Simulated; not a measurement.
Values are calculated unless marked as measured or tabulated.
Species: Ra69+. Configuration: [Ar] 3d1. Level of theory: scalar-relativistic Kohn-Sham, PBE, spin-unpolarised, spherical densities, point nucleus (a radial shooting solver on a logarithmic mesh with Libxc functionals).

Radial electron density D(r) = 4 pi r^2 rho(r):

r (bohr)  D(r) (e/bohr)
0.000973          17.00
0.00108           19.55
0.001208          22.68
0.00134           25.97
0.001499          29.97
0.001663          34.12
0.00186           39.09
0.002064          44.19
0.00229           49.76
0.002562          56.26
0.002842          62.73
0.003179          70.10
0.003528          77.23
0.003914          84.51
0.004378          92.36
0.004858          99.45
0.005434          106.6
0.006029          112.6
0.00669           117.6
0.007483          121.7
0.008303          124.2
0.009287          125.1
0.01031           124.4
0.01153           122.2
0.01279           119.1
0.01419           115.6
0.01587           112.0
0.01761           109.9
0.0197            109.7
0.02186           112.2
0.02426           117.5
0.02713           126.2
0.0301            135.9
0.03367           146.5
0.03736           154.2
0.04179           157.8
0.04637           155.1
0.05145           145.9
0.05755           129.5
0.06386           110.9
0.07142           91.08
0.07925           76.65
0.08794           68.59
0.09836           67.52
0.1091            71.48
0.1221            76.72
0.1355            78.21
0.1503            73.77
0.1681            62.20
0.1865            47.45
0.2086            31.07
0.2315            18.38
0.259             8.942
0.2873            3.919
0.3188            1.457
0.3566           0.4097
0.3957           0.1025
0.4426          0.01802
0.4911         0.002786

D(r) has 3 maxima, at r = 0.00929, 0.0421, 0.132 bohr, and minima at 0.0188, 0.0945 bohr, inside which lie 1.87, 10.55 electrons.

Run time: the run behind this needed 0.08 s (wall time) on one thread (processor not recorded).
